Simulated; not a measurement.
Dispersion coefficients C6 (hartree bohr^6) between ground-configuration atoms and ions, from the Casimir-Polder integral (3/pi) of alpha_A(iw) alpha_B(iw). Calculated with a radial shooting solver on a logarithmic mesh with Libxc functionals: scalar-relativistic Kohn-Sham, LDA (Slater exchange, Perdew-Wang correlation), spin-polarised, spherical densities, finite nucleus; open shells are filled with parallel spins first (spin-orbit coupling, left out, can overturn this in heavy ions); Fermi nuclear charge, rms radius of each element as measured or else 0.836 A^(1/3) + 0.57 fm. Response by self-consistent Sternheimer equations with the Hartree and adiabatic LDA kernel, the relativistic mass of each level held fixed and spin-orbit coupling left out. For heavy and open-shell atoms this level of theory can miss by tens of per cent.

\begin{tabular}{lrrrrrrr}
C6 & Ba+ & Hs & Es & Kr & Ti3+ & B2+ & Sn3+ \\ \hline
Ba+ & 1150 &  &  &  &  &  &  \\
Hs & 740.7 & 574.5 &  &  &  &  &  \\
Es & 1347 & 901.7 & 1597 &  &  &  &  \\
Kr & 338.9 & 280.8 & 416.4 & 140.9 &  &  &  \\
Ti3+ & 54.51 & 50.56 & 67.70 & 26.44 & 6.016 &  &  \\
B2+ & 96.94 & 69.51 & 116.9 & 32.82 & 5.359 & 8.835 &  \\
Sn3+ & 162.8 & 136.9 & 200.3 & 68.98 & 13.96 & 15.64 & 35.00 \\
\end{tabular}

Static polarisabilities (bohr^3): Ba+ ([Xe] 6s1) 110.6, Hs ([Rn] 5f14 6d6 7s2) 45.79, Es ([Rn] 5f11 7s2) 113.6, Kr ([Kr]) 18.08, Ti3+ ([Ar] 3d1) 2.318, B2+ ([He] 2s1) 6.802, Sn3+ ([Kr] 4d10 5s1) 8.583. The combination rule 2 Ca Cb / ((alpha_b/alpha_a) Ca + (alpha_a/alpha_b) Cb) gives 116.0 for Es-B2+, against 116.9 from the integral.

Timing: 7 timed runs behind this needed 0.28 to 5.2 s of wall time each (median 2.4 s), on one thread (processor not recorded).
